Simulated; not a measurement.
`C=CC(=O)OCCCC` + `BNB` → `BN(B)CC` + `C=CC(=O)OCC`  (substitution at a C–C bond)

Isolated molecules relaxed with PBE0-D4/def2-TZVP; ΔE leaves out vibrations. CBS: MP2 limit from def2 TZ/QZ plus the TZ coupled-cluster correction, frozen cores. DFT in def2-TZVPP. One conformer a species, not always the lowest.

| species | r2SCAN-D4 energy (Eh) |
| --- | --- |
| `C=CC(=O)OCCCC` | -424.34144 |
| `BNB` | -107.46795 |
| `BN(B)CC` | -186.06481 |
| `C=CC(=O)OCC` | -345.73588 |

**Question.** Work out ΔE.

**Answer.** ΔE = (-186.06481) + (-345.73588) − (-424.34144) − (-107.46795) = 0.00870 Eh = +5.5 kcal/mol. CCSD(T)/CBS gives +5.7 kcal/mol.

Largest T1 diagnostic among the species: 0.014.

Wall times of runs on species here: PBE0-D4/def2-TZVP vibrational analysis (2 runs), 24 s to 2.7 min each. They ran on 2 to 4 threads of AMD EPYC 7B13 (where recorded). Some shared hosts; development build.
